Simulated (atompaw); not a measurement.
# Plane-wave convergence, PAW (atompaw) potential for Fr

```json
{
 "Element": "Fr",
 "Generator": "atompaw 4.2.0.5",
 "Type": "PAW",
 "Functional": "PBE",
 "Relativity": "scalar-relativistic",
 "Frozen core": "[Rn]",
 "Valence charge": "1",
 "Reference configuration": "6d0 7s0.75 7p0 (charge +0.25)",
 "Partial waves": "7s (bound): rc 3.00 bohr; 7s channel at 4.3 Ry: rc 3.00 bohr; 7p (bound, empty): rc 3.00 bohr; 7p channel at 3.9 Ry: rc 3.00 bohr; 6d (bound, empty): rc 3.00 bohr; 6d channel at 0.55 Ry: rc 3.00 bohr",
 "Local potential": "ultrasoft scheme with l = 3 at -0.5 Ry, radius 2.35 bohr",
 "Core correction": "smooth core density matched at 1.80 bohr",
 "Augmentation charge": "sinc compensation charge, radius 2.80 bohr; PAW radius 3.00 bohr; waves and projectors: custom polynom2 7 10 vanderbiltortho"
}
```

The pseudo-atom Hamiltonian at the reference potential is diagonalised in spherical Bessel functions j_l(qr) that vanish at 20 bohr, with q² up to the cutoff. All-electron valence levels (Ry): 7s -0.2247, 7p -0.0938, 6d -0.0770.

Problem. How do the lowest levels (Ry) of each channel move with the cutoff, and are there ghosts?

Solution.

| cutoff (Ry) | s #1 | s #2 | p #1 | p #2 | d #1 | f #1 | Σ f·Δε (mRy) |
| --- | --- | --- | --- | --- | --- | --- | --- |
| 8 | -3.5397 | -0.2241 | -0.9898 | -0.0926 | -0.0752 | 0.0429 | 0.5 |
| 10 | -3.9460 | -0.2242 | -0.9906 | -0.0931 | -0.0762 | 0.0429 | 0.4 |
| 12 | -4.3289 | -0.2243 | -0.9956 | -0.0932 | -0.0766 | 0.0428 | 0.3 |
| 400 | -4.7867 | -0.2248 | -1.0309 | -0.0935 | -0.0768 | 0.0428 | 0.0 |

Result: ghost states, extra bound levels that the all-electron valence spectrum of the same l lacks: s at -65.1 eV, p at -14.0 eV (a true bound ghost makes a file unfit for plane-wave use); 10 mRy is reached at 6 Ry and 1 mRy at 8 Ry.

The atompaw run behind this took 38 s on one thread (processor not recorded).
